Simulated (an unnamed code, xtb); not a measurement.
# Isomers of C4H10OSi in order of energy

4 gas-phase structures of C4H10OSi, from a drawn sample of its isomers (lower ones may exist). Each was relaxed with GFN2-xTB; where two conformers were screened, the lower at r2SCAN-D4/def2-SVP//GFN2-xTB is listed:

A. `CC[SiH2]CC=O`, a singlet
B. `CC[Si@@H](C)C=O`, a singlet
C. `C[SiH](C)CC=O`, a singlet
D. `C[SiH2][C@@H](C)C=O`, a singlet

Q: Estimate their order in r2SCAN-D4/def2-SVP//GFN2-xTB energy at these geometries, lowest first.

A: Calculated order at r2SCAN-D4/def2-SVP//GFN2-xTB: C (0.0), D (10.4), A (11.4), B (16.7) kcal/mol. Less than 1 kcal/mol parts D and A, so the order within that pair means little.

Energies above the lowest of each column, in kcal/mol; the last columns are at r2SCAN-D4/def2-SVP geometries:

```tsv
structure	GFN2-xTB	HF/STO-3G	r2SCAN-D4/def2-SVP//GFN2-xTB	r2SCAN-D4/def2-SVP	CCSD(T)/def2-SVP + ΔMP2/def2-TZVPP
C	5.1	0.0	0.0	0.0	0.0
D	0.0	12.1	10.4	10.4	11.2
A	2.0	11.7	11.4	11.3	12.3
B	19.2	5.8	16.7	16.5	15.6
```

CCSD(T)/def2-SVP + ΔMP2/def2-TZVPP puts C lowest; GFN2-xTB picks D. Some further structures that were screened fall inside this span and aren't listed. Flexible structures stand in one conformer each, not always the lowest. The ΔMP2 step shifts differences by up to 3.3 kcal/mol, which makes them less sure. ΔMP2 is the change of the MP2 energy from the smaller to the larger basis.

Over these structures GFN2-xTB departs from r2SCAN-D4/def2-SVP//GFN2-xTB by 6.9 kcal/mol on average once a common shift is removed. The r2SCAN-D4/def2-SVP//GFN2-xTB energy: about 2.2 s on a shared host (unnamed code, xtb 6.7.1).

Hardware used for the timed runs behind this: 2 threads of Intel Xeon Platinum 8375C (Ice Lake). The machines were shared, and the unnamed code was a development build.
